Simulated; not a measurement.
Results of a calculation; reference values are marked as such.
All-electron atom: Fe4+ in [Ar] 3d3 4p1 (not the ground configuration). Level of theory: Dirac Kohn-Sham, BLYP, spin-unpolarised, spherical densities, point nucleus; open shells are shared between the two j in proportion to 2j + 1 (a radial shooting solver on a logarithmic mesh with Libxc functionals).

Unscreened Slater integrals over Kohn-Sham orbitals (cm^-1). Large and small components are both included.

integral,value
"F0(4p3/2,4p3/2)",88158
"F2(4p3/2,4p3/2)",47055
"F0(4p3/2,4p1/2)",88448
"G2(4p3/2,4p1/2)",47195
"F0(4p3/2,3d5/2)",111880
"F2(4p3/2,3d5/2)",29224
"G1(4p3/2,3d5/2)",10694
"G3(4p3/2,3d5/2)",10028
"F0(4p3/2,3d3/2)",111930
"F2(4p3/2,3d3/2)",29155
"G1(4p3/2,3d3/2)",10649
"G3(4p3/2,3d3/2)",9989.8
"F0(4p1/2,4p1/2)",88743
"F0(4p1/2,3d5/2)",112520
"G3(4p1/2,3d5/2)",10186
"F0(4p1/2,3d3/2)",112570
"G1(4p1/2,3d3/2)",10854
"F0(3d5/2,3d5/2)",228260
"F2(3d5/2,3d5/2)",109740
"F4(3d5/2,3d5/2)",69136
"F0(3d5/2,3d3/2)",228590
"F2(3d5/2,3d3/2)",109870
"G2(3d5/2,3d3/2)",109770
"G4(3d5/2,3d3/2)",69157
"F0(3d3/2,3d3/2)",228920
"F2(3d3/2,3d3/2)",110010

Timing: the run behind this took 0.13 s of wall time on one thread (processor not recorded).
